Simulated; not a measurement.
Reaction (germylene formation by 1,1-elimination): `N=[CH][GeH2][SH]` → `[GeH2]` + `N=CS`

Calculated with an electronic-structure code (gas phase, PBE0-D4/def2-TZVP geometries, no zero-point term in ΔE). CBS: MP2 limit from def2 TZ/QZ plus the TZ coupled-cluster correction, frozen cores. This one scheme is used for every species. DFT in def2-TZVPP. B3LYP here is the variant with VWN-RPA as its local correlation; programs differ in this. For Ge outer-core shells are correlated without core-valence functions, which leaves a few kJ/mol of doubt a bond. Scalar relativity is left out up to krypton. Each species was taken in one conformer, which may not be the lowest.

CCSD(T)/CBS gives +51.9 kcal/mol.

Another level gave +46.4 kcal/mol. Which?
A. SCS-MP2/def2-TZVPP
B. ωB97M-V/def2-TZVPP
C. B3LYP-D4/def2-TZVPP
D. ωB97X-V/def2-TZVPP

C. B3LYP-D4 46.4, ωB97X-V 51.9, SCS-MP2/def2-TZVPP 53.3, ωB97M-V 48.9 kcal/mol.

Largest T1 diagnostic among the species: 0.014.

From PBE to PBE0 (25 % exact exchange), in def2-TZVPP and without D4, ΔE moves by +3.5 kcal/mol. In def2-TZVPP, CCSD(T) changes the Hartree–Fock value by +6.5 kcal/mol (the triples alone add +0.8 kcal/mol) and MP2 changes it by +10.1 kcal/mol. The D4 term adds +2.9 kcal/mol with B3LYP and +1.6 kcal/mol with PBE0; it sums over pairs of atoms, weighted by their polarisabilities, and B3LYP, whose exchange is more repulsive, gets the larger term.

CCSD(T)/CBS has its own doubt, a few kJ/mol and more with outer-core shells, so smaller differences from it don't rank the levels.

Wall times of runs on species here (3 to 9 atoms): PBE0-D4/def2-TZVPP single point (3 runs), 0.55 to 2.8 s each on 2 to 4 threads; B97M-V/def2-TZVPP single point, 1.7 s on 2 threads; wB97M-V/def2-TZVPP single point (3 runs), 2 to 11 s each on 2 to 4 threads; PBE0-D4/def2-TZVP relaxation (3 runs), 2.7 to 30 s each on 2 to 4 threads. They ran on AMD EPYC 7R13 or Arm Neoverse V1 (where recorded). Some hosts were shared with other jobs. The program was a development build.
